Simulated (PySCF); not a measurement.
CH₅BeN, singlet, geometry from GFN2-xTB (such geometries of metal compounds can be far from the true shape).

Here is a job for PySCF.
```python
from pyscf import gto, scf, dft, tdscf

mol = gto.Mole()
mol.atom = '''
    Be   -0.05684224   -0.03600744    0.06731438
    C     1.13242913    0.41815967   -1.10182814
    H     2.05985900   -0.14903071   -1.04972758
    H     1.43883496    1.45971091   -1.01309275
    H     0.79845647    0.31511982   -2.13272710
    N    -1.11246910   -0.41013894    1.08015462
    H    -1.59900968   -1.28836809    1.15753300
    H    -1.47806288    0.16861231    1.81864344
'''
mol.basis = '6-31g*'
mol.verbose = 4
mol.build()

mf = dft.RKS(mol)
mf.xc = 'lc_wpbe'
mf.kernel()
td = mf.TDDFT()
td.nstates = 5
td.kernel()
td.analyze()
```

What does this run give for the HOMO energy, lowest excitation energy found, nuclear repulsion energy, number of basis functions, HOMO-LUMO gap?


| Item | Value |
|---|---|
| HOMO energy | -9.79 eV |
| lowest excitation energy found | 6.47 eV |
| nuclear repulsion energy | 51.1531 Eh |
| number of basis functions | 52 |
| HOMO-LUMO gap | 13.01 eV |

Roughly what does it cost on one core?

about 30 core-seconds (a rough figure).
